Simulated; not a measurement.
C₂H₇ISi (`C[SiH](C)I`) from Hartree–Fock to CCSD(T)

Cartesian coordinates in Å:
```
C -1.499 -0.507 0.216
Si 0.202 -0.344 -0.525
C 1.337 0.705 0.513
I -0.010 0.697 -2.745
H -1.960 0.475 0.344
H -1.433 -0.989 1.195
H -2.147 -1.109 -0.423
H 0.799 -1.683 -0.765
H 0.924 1.707 0.647
H 1.467 0.249 1.499
H 2.319 0.799 0.045
```

Charge 0, multiplicity 1. Correlated methods include outer-core shells of I, which these sets cover unevenly. I takes the def2 core potential. The geometry is a stationary point of PBE0-D4/def2-TZVP. Frozen core, restricted reference.

```csv
basis,HF (Eh),MP2 corr.
def2-SVP,-665.31373,-0.51005
def2-TZVPP,-665.51628,-0.98085
def2-QZVPP,-665.53034,-1.18418
```

Problem. Estimate the CCSD correlation energy and the (T) correction in each basis where they were run (hartree).

Solution. 
```json
{"basis": "def2-SVP", "CCSD corr.": "-0.56240", "(T)": "-0.01516"}
{"basis": "def2-TZVPP", "CCSD corr.": "-0.99179", "(T)": "-0.03016"}
```

Wall times of runs on this molecule (11 atoms): PBE0-D4/def2-SVP single point, 1.4 s; CCSD(T)/def2-SVP single point, 7 s; MP2/def2-QZVPP single point, 24 s; CCSD(T)/def2-TZVPP single point, 3.8 min. They ran on 4 threads of Arm Neoverse V2. The hosts were shared, so the times are rough. The program was a development build.
